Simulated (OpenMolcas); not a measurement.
An OpenMolcas run meant for Ra II (ANO-RCC-VDZP, DKH2; inactive shells 1s 2s 2p 3s 3p 3d 4s 4p 4d 4f 5s 5p 5d 6s 6p; intended active space 1 electron in 4 orbitals (7s 7p)). One step of its input:

```
&CASPT2
Multistate=1 1
Frozen=20 19
IPEA=0.25
Imaginary=0.1
MaxIter=60
WThr=0.0 0.3 0.05
PrWF=0.5
NoMix
Shift=0.2
Sig2=0.3
```

Lines from the output:

```
|
   --------------------------------------------------------------------------------------
++ ---------   Input file   ---------
>>> COPY JOB001 $Project.JobIph
&CASPT2
Multistate=1 1
Frozen=20 19
IPEA=0.25
Imaginary=0.1
MaxIter=60
WThr=0.0 0.3 0.05
PrWF=0.5
NoMix
Shift=0.2
Sig2=0.3
-- ----------------------------------
>>> COPY JOB001 a.JobIph
*** symbolic link created: INPORB -> a.RasOrb
--- Start Module: caspt2 at  ---
()()()()()()()()()()()()()()()()()()()()()()()()()()()()()()()()()()()()()()()()()()()()()()()()()()
                                              &CASPT2
                                   only a single process is used
                       available to each process: 2.3 GB of memory, 1 thread
()()()()()()()()()()()()()()()()()()()()()()()()()()()()()()()()()()()()()()()()()()()()()()()()()()
 ###    ERROR: More than one intruder-state removal technique                ###
 ###    active: SHIFt/IMAGinary/SIG1/SIG2 are mutually exclusive!            ###
--- Stop Module: caspt2 at  /rc=_RC_INPUT_ERROR_ ---
.####################.
.# User input error #.
.####################.
```

Q: What is wrong with the input?

A: More than one intruder-state remedy is switched on.

Run time: the OpenMolcas run behind this lasted 0.21 s of wall time on one thread (processor not recorded). Command: `OMP_NUM_THREADS=1 MOLCAS_MEM=2252 MOLCAS_PROJECT=a pymolcas a.inp > a.log`.
